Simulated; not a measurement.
Neutral cerium, 58 electrons, occupied as [Xe] 4f1 5d1 6s2. All-electron calculation, scalar-relativistic Kohn-Sham, BLYP, spin-polarised, spherical densities, point nucleus; open shells are filled with parallel spins first (spin-orbit coupling, left out, can overturn this in heavy ions). Program: a radial shooting solver on a logarithmic mesh with Libxc functionals.

Unscreened Slater integrals over Kohn-Sham orbitals (cm^-1). They are taken over the spin-up orbitals.

integral    value
F0(5d,5d)   68581
F2(5d,5d)   34389
F4(5d,5d)   22302
F0(5d,6s)   52831
G2(5d,6s)   16591
F0(5d,4f)   88836
F2(5d,4f)   23600
F4(5d,4f)   11977
G1(5d,4f)   13716
G3(5d,4f)   10208
G5(5d,4f)  7574.2
F0(5d,5p)   82827
F2(5d,5p)   37433
G1(5d,5p)   42121
G3(5d,5p)   25823
F0(6s,6s)   46053
F0(6s,4f)   59830
G3(6s,4f)  2551.1
F0(6s,5p)   57617
G1(6s,5p)  4178.6
F0(4f,4f)  186720
F2(4f,4f)   86213
F4(4f,4f)   53602
F6(4f,4f)   38425
F0(4f,5p)  130880
F2(4f,5p)   49340
G2(4f,5p)   29378
G4(4f,5p)   22027
F0(5p,5p)  112290
F2(5p,5p)   60413

Derived for the open shells (J is the average intra-shell exchange parameter used in DFT+U). 4f: F4/F2 = 0.622, F6/F2 = 0.446, J = (286 F2 + 195 F4 + 250 F6)/6435 = 6949 cm^-1. 5d: Racah B = F2/49 - 5 F4/441 = 449.0 cm^-1, C = 35 F4/441 = 1770 cm^-1, C/B = 3.94, F4/F2 = 0.649, J = (F2 + F4)/14 = 4049 cm^-1.

Time and hardware: the calculation behind this took 0.38 s on one thread (processor not recorded).
